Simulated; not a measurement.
AlH2(OiPr) (C3H9AlO). The state is a singlet with charge 0. Geometry r2SCAN-D4/def2-SVP; atoms count from 1.

| atom | x (Å) | y (Å) | z (Å) |
| --- | --- | --- | --- |
| Al1 | -1.007 | -1.090 | -1.856 |
| H2 | -1.942 | -2.286 | -2.297 |
| H3 | -0.347 | -0.063 | -2.877 |
| O4 | -0.733 | -0.965 | -0.181 |
| C5 | -0.040 | -0.168 | 0.754 |
| C6 | -0.569 | 1.261 | 0.730 |
| C7 | 1.462 | -0.230 | 0.502 |
| H8 | -0.243 | -0.598 | 1.755 |
| H9 | -0.359 | 1.732 | -0.246 |
| H10 | -0.097 | 1.876 | 1.514 |
| H11 | -1.658 | 1.270 | 0.895 |
| H12 | 1.808 | -1.275 | 0.506 |
| H13 | 1.705 | 0.216 | -0.477 |
| H14 | 2.020 | 0.321 | 1.276 |

Q: Estimate the Mulliken populations from the PBE0/def2-TZVP orbitals of the program.

A: 
| atom | charge (e) |
| --- | --- |
| Al1 | 0.36 |
| H2 | -0.09 |
| H3 | -0.10 |
| O4 | -0.33 |
| C5 | 0.12 |
| C6 | -0.39 |
| C7 | -0.39 |
| H8 | 0.07 |
| H9 | 0.12 |
| H10 | 0.12 |
| H11 | 0.13 |
| H12 | 0.13 |
| H13 | 0.12 |
| H14 | 0.12 |
Mulliken values depend strongly on the basis.

Q: And the Mayer bond orders between heavy atoms (over 0.3)?

A: Al1–O4 1.22 (1.70 Å); O4–C5 0.97 (1.41 Å); C5–C6 0.99 (1.52 Å); C5–C7 0.99 (1.52 Å).
